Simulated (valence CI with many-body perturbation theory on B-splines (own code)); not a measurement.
## Sensitivity of CI+MBPT for Yb30+

Calculated by relativistic CI+MBPT: four valence electrons over a frozen Dirac-Fock core [Kr], radial functions for each j: 6 s, 6 p, 5 d, 5 f, 1 g, with the one-electron correlation potential Σ1 (screened to all orders), the two-electron term Σ2, the three-electron term Σ3, Breit, model QED; selected single and double excitations, second order for the rest, scaled by the run's own slope (own B-spline code, finite nucleus).

The last digits are not significant, and no measured levels were compared; by estimate large intervals hold to a few tenths of a per cent, small ones and those within an open d or f shell to about a per cent. Only levels of the ground parity were solved; by the run's estimate the other parity begins above the list, which can be wrong where configurations are misplaced.

The reference run has the lowest level (4d3/2^4) J=0 and an ionisation energy of 1176.71 eV. Its largest variational space holds 8804 state functions.

Levels are named by their leading jj configuration (3d3/2^4 stands for four electrons in 3d with j = 3/2), which in mixed levels can hold well under half, so a name can repeat and another be missing. Letters in brackets count levels of one name in rising energy.

Changed runs:
A. core polarisation of operators on → off
B. hole-hole ladder in Σ2 on → off
C. lowest core n in screening and Σ2 2 → 1
D. cutoff of virtual states (hartree) 9800 → 64.22 (bad on purpose)

Excitation energies of the reference run in cm⁻¹, and shifts in cm⁻¹:

| Level | Reference | A | B | C | D |
| --- | --- | --- | --- | --- | --- |
| (4d3/2^3 4d5/2) J=1 | 79636 | 0 | -2185 | -0.1 | -119 |
| (4d3/2^3 4d5/2) J=2 | 113910 | 0 | -2124 | -0.1 | -118 |
| (4d3/2^3 4d5/2) J=4 | 116153 | 0 | -2871 | -0.1 | -73 |
| (4d3/2^3 4d5/2) J=3 | 125546 | 0 | -2129 | -0.1 | -93 |
| (4d3/2^2 4d5/2^2) J=0 | 186647 | 0 | -1507 | -0.1 | -243 |
| (4d3/2^2 4d5/2^2) J=2 [a] | 194522 | 0 | -1767 | -0.2 | -199 |
| (4d3/2^2 4d5/2^2) J=4 [a] | 194739 | 0 | -4359 | -0.1 | -206 |
| (4d3/2^2 4d5/2^2) J=3 [a] | 199461 | 0 | -3507 | -0.2 | -192 |
| (4d3/2^2 4d5/2^2) J=5 | 213334 | 0 | -5357 | -0.2 | -163 |
| (4d3/2^2 4d5/2^2) J=1 | 221015 | 0 | -1171 | -0.2 | -222 |
| (4d3/2^2 4d5/2^2) J=6 | 223340 | 0 | -6354 | -0.2 | -144 |
| (4d3/2^2 4d5/2^2) J=4 [b] | 235156 | 0 | -3289 | -0.2 | -174 |
| Ionisation energy (eV) | 1176.71 | 0 | -0.57 | 0 | -0.50 |

No effect on these energies: A.

Run times: 5 timed runs behind this took 24 to 36 s of wall time each (median 35 s), on one thread of Intel Xeon Platinum 8488C (Sapphire Rapids). The hosts were shared, so the times are rough.
